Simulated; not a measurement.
A set of 12 reactions (group exchange), with CCSD(T)/CBS values in kJ/mol:

```
                                                             reaction      ΔE
                `[CH3][SbH][CH2]N` + CH₄ → `[CH3][SbH][CH3]` + CH₃NH₂     2.8
                                  `BB(C)O` + `BCl` → `BB(C)BCl` + H₂O   120.4
`C[CH](Cl)[GeH3]` + `[Cl][InH][Cl]` → `[Cl][In]([Cl])[GeH3]` + `CCCl`   -87.9
            `COB[SiH2][SiH3]` + `COC=O` → `O=CO[SiH2][SiH3]` + `CBOC`  -183.7
             `C[C](=O)[SnH3]` + `C=CCl` → `C=[CH][SnH3]` + `CC(=O)Cl`   -54.0
      `[CH3][AlH][Cl]` + `C[SiH](N)CS` → `C[SiH](N)[AlH][Cl]` + `CCS`    57.3
     `[BH2][Zn][SiH2][ZnH]` + `BC` → `C[BH][ZnH]` + `[BH2][Zn][SiH3]`    64.1
     `N[CH]([SiH3])[GeH3]` + `COCS` → `S[CH2][GeH3]` + `COC(N)[SiH3]`    -2.4
                        `C=C(C)CN` + `OC=S` → `C=C(C)C(O)=S` + CH₃NH₂   -46.0
                           `PBSP` + `O[SiH2]S` → `O[SiH](P)S` + `PBS`   -19.9
                              `CC(C)CC(C)C` + CH₄ → `CCC(C)C` + `CCC`    14.9
                              `C[S][Au]` + `NCF` → `[F][Au]` + `CSCN`   149.1
```

Calculated with an electronic-structure code (gas phase, PBE0-D4/def2-TZVP geometries, no zero-point term in ΔE). CCSD(T)/CBS is the MP2 limit (def2-TZVPP, def2-QZVPP) plus CCSD(T) − MP2 in def2-TZVPP, frozen cores. This one scheme is used for every species. Functionals use def2-TZVPP. Elements past krypton have def2 core potentials. For Au, Ge, In, Sb, Sn outer-core shells are correlated without core-valence functions, which leaves a few kJ/mol of doubt a bond. Scalar relativity is left out up to krypton. Each species was taken in one conformer, which may not be the lowest.

Task: Give the mean, mean absolute and largest difference (level minus CCSD(T)/CBS, kJ/mol) for: PBE0-D4, ωB97X-V, ωB97M-V, r2SCAN, PBE0, HF/def2-TZVPP, MP2/def2-TZVPP, SCS-MP2/def2-TZVPP, CCSD(T)/def2-TZVPP, HF/def2-QZVPP, MP2/def2-QZVPP, HF/CBS(def2), MP2/CBS(def2), CCSD/CBS(def2). (An estimate is asked.)

Result: Computed: 
| level | mean | mean absolute | largest |
| --- | --- | --- | --- |
| PBE0-D4 | -1.2 | 4.5 | 12.6 |
| ωB97X-V | -1.9 | 4.3 | -22.6 |
| ωB97M-V | -1.0 | 4.0 | -19.7 |
| r2SCAN | -0.8 | 3.2 | -5.9 |
| PBE0 | -1.8 | 4.9 | 14.1 |
| HF/def2-TZVPP | -3.8 | 10.1 | 24.7 |
| MP2/def2-TZVPP | 2.3 | 5.1 | 20.2 |
| SCS-MP2/def2-TZVPP | 1.3 | 3.7 | 13.2 |
| CCSD(T)/def2-TZVPP | 0.5 | 2.0 | 6.1 |
| HF/def2-QZVPP | -4.2 | 10.6 | 24.3 |
| MP2/def2-QZVPP | 1.9 | 5.2 | 19.2 |
| HF/CBS(def2) | -4.3 | 10.6 | 24.2 |
| MP2/CBS(def2) | 1.8 | 5.5 | 20.3 |
| CCSD/CBS(def2) | -0.8 | 1.8 | -3.3 |

The largest T1 diagnostic in the set is 0.030, for `[F][Au]` (customary mark 0.02).

CCSD(T)/CBS is a level of theory with its own doubt, and the functionals carry their triple-zeta basis error, so these figures describe this set and don't rank the functionals.

Wall times of runs on species here (2 to 23 atoms): PBE0-D4/def2-TZVPP single point (46 runs), 0.2 to 21 s each on 2 to 4 threads, plus one NVIDIA H100 GPU for 3 of the runs; CCSD(T)/def2-QZVPP single point (8 runs), 1.4 to 41 s each on 2 to 4 threads, plus one NVIDIA H100 GPU for 2 of the runs; PBE0-D4/def2-TZVP relaxation (46 runs), 0.8 s to 1.8 min each on 2 to 4 threads, plus one NVIDIA H100 GPU for 3 of the runs; PBE0-D4/def2-TZVP vibrational analysis (33 runs), 0.8 s to 3.3 min each on 2 to 4 threads, plus one NVIDIA H100 GPU for one of the runs. They ran on various AMD EPYC, Arm Neoverse and Intel Xeon processors (where recorded). Some hosts and some GPUs were shared, so the times are rough. The program was a development build.
